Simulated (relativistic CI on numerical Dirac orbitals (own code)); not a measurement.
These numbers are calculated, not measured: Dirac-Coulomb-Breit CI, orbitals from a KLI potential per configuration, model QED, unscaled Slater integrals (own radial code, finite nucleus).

Configuration list (outside the closed core 1s2): 2s2 2p2, 2s 2p3, 2p4, 2s2 2p 3s, 2s2 2p 3p, 2p3 3s, 2s2 2p 3d, 2p3 3p, 2p3 3d, 2s 2p2 3s, 2s 2p2 3p, 2s 2p2 3d, 2s2 2p 4s, 2s2 2p 4p, 2s2 2p 4d, 2s2 2p 4f, 2s2 3s2, 2s2 3s 3p, 2s2 3s 3d, 2s2 2p 5s, 2s2 3p2, 2s2 2p 5p, 2s2 2p 5d, 2s2 2p 5f, 2s2 2p 5g, 2s2 3p 3d, 2s 2p2 4s, 2s 2p 3s2, 2s 2p2 4p, 2s2 3d2, 2s 2p2 4d, 2s 2p2 4f, 2s 2p 3s 3p, 2s 2p 3s 3d, 2s 2p 3p2, 2s 2p 3p 3d. Levels of other configurations are missing.

At this charge energies of transitions that change n are usually good to better than 1 %, and those within a shell (Δn = 0) to a few per cent.

Outline of the computed level scheme of Bk XCII. Lowest level of each configuration: 2s2 2p2 3P_0 at 0.0 eV; 2s 2p3 3P°_2 at 5692.6 eV; 2p4 3P_2 at 11573.0 eV; 2s2 2p 3s 3P°_0 at 20331.6 eV; 2s2 2p 3p 3D_1 at 20467.7 eV; 2s 2p2 3s 5P_1 at 20791.3 eV; 2s 2p2 3p 3P°_1 at 20942.8 eV; 2s2 2p 3d 3F°_2 at 22129.6 eV; 2s 2p2 3d 3D_1 at 22593.4 eV.

Some strong electric-dipole decays among the lowest 45 levels: 2s2 2p 3d 3D°_1 → 2s2 2p2 3P_0 (6.7e+15 s⁻¹); 2s 2p2 3d 3D_3 → 2s 2p3 3P°_2 (4.7e+15 s⁻¹); 2s2 2p 3d 3F°_3 → 2s2 2p2 1D_2 (4.7e+15 s⁻¹); 2s 2p2 3d 3D_2 → 2s 2p3 1P°_1 (4.2e+15 s⁻¹); 2s2 2p 3d 3P°_2 → 2s2 2p2 3P_1 (2.2e+15 s⁻¹); 2s2 2p 3d 3P°_2 → 2s2 2p2 3P_1 (2.1e+15 s⁻¹); 2s 2p2 3p 3P°_1 → 2s2 2p2 3P_0 (1.8e+15 s⁻¹); 2s 2p2 3p 3D°_1 → 2s2 2p2 3P_0 (1.3e+15 s⁻¹).

LS names give the leading component of a level, which can be under half, so a name can repeat, a term be missing and a line seem to break the LS rules.

Run time: the calculation behind this took 2.8 s on one thread (processor not recorded).
